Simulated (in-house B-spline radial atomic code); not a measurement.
Configurations of Pa+, with energies counted from [Rn] (5f5/2)2 7s2. Level of theory: Dirac-Hartree-Fock, average of each configuration as written, Fermi nucleus of rms radius 5.69952 fm; calculated with an all-electron radial atomic-structure program (B-spline basis). Energies include first-order Breit, QED and recoil terms.

Occupations are held fixed; configurations that lie above the ionisation limit could autoionise.

| configuration | E - E(ref) (eV) | highest orbital | its <r> (bohr) |
| --- | --- | --- | --- |
| [Rn] (5f5/2)1 (5f7/2)1 7s2 | 0.85086 | 7s1/2 | 3.942 |
| [Rn] (5f5/2)1 7s2 (7p1/2)1 | 3.5783 | 7p1/2 | 4.359 |
| [Rn] (5f7/2)1 7s2 (8p3/2)1 | 9.8942 | 8p3/2 | 9.966 |
| [Rn] (5f5/2)2 7s1 (10g9/2)1 | 10.45 | 10g9/2 | 69.83 |
| [Rn] (5f7/2)1 (6f5/2)1 7s2 | 10.505 | 6f5/2 | 8.811 |
| [Rn] (5f7/2)2 7s1 (9d3/2)1 | 10.505 | 9d3/2 | 22.18 |
| [Rn] (5f7/2)1 7s2 (8d3/2)1 | 11.247 | 8d3/2 | 13.92 |
| [Xe] 4f14 5d10 (5f5/2)1 (5f7/2)1 (5g9/2)1 6s2 (6p1/2)2 (6p3/2)3 7s2 | 30.333 | 5g9/2 | 13.67 |

Question: Order these further configurations by energy, lowest first.
A. [Rn] (5f5/2)2 (5g9/2)1 7s1
B. [Xe] 4f14 5d10 (5f7/2)2 6s2 (6p1/2)1 (6p3/2)4 7s2 (11g7/2)1
C. [Rn] (5f5/2)1 (5f7/2)1 7s1 (7p3/2)1
D. [Rn] (5f5/2)1 (6g7/2)1 7s2
E. [Xe] 4f14 5d10 (5f7/2)2 6s2 (6p1/2)2 (6p3/2)3 (6g9/2)1 7s2

Answer: C (4.149 eV), A (8.8152 eV), D (11.753 eV), E (31.559 eV), B (40.829 eV).

Question: How far above the reference does [Rn] (5f7/2)2 7s1 (10d5/2)1 lie?

Answer: 11.002 eV; its least bound orbital is 10d5/2 with <r> = 31.58 bohr.

Question: How far above the reference does [Rn] (5f5/2)1 7s2 (9g7/2)1 lie?

Answer: 12.596 eV; its least bound orbital is 9g7/2 with <r> = 55.51 bohr.

Question: How far above the reference does [Rn] (5f7/2)2 7s2 lie?

Answer: 1.2346 eV; its least bound orbital is 7s1/2 with <r> = 3.94 bohr.

Cost: 17 timed runs behind this needed 3 to 15 s of wall time each (median 6.6 s), on one thread (processor not recorded).
